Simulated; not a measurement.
The vanadium ion V4+, 19 electrons, occupied as [Ar] 3d1 (the NIST ground configuration). All-electron calculation, non-relativistic Kohn-Sham, TPSS, spin-polarised, spherical densities, point nucleus; open shells are filled with parallel spins first; meta-GGA in the generalised Kohn-Sham scheme. Program: a radial shooting solver on a logarithmic mesh with Libxc functionals.

X-ray form factor f0, the Fourier transform of the density (f0(0) = 19):

sin(theta)/lambda (1/angstrom)  f0 (electrons)
0.05                                    18.804
0.1                                     18.237
0.15                                    17.362
0.2                                     16.268
0.25                                    15.052
0.3                                     13.805
0.4                                     11.498
0.5                                      9.677
0.6                                      8.383
0.8                                      6.872
1                                        5.948
1.25                                     4.916
1.5                                      3.942
2                                        2.491

Timing: the calculation behind this took 0.1 s of wall time on one thread (processor not recorded).
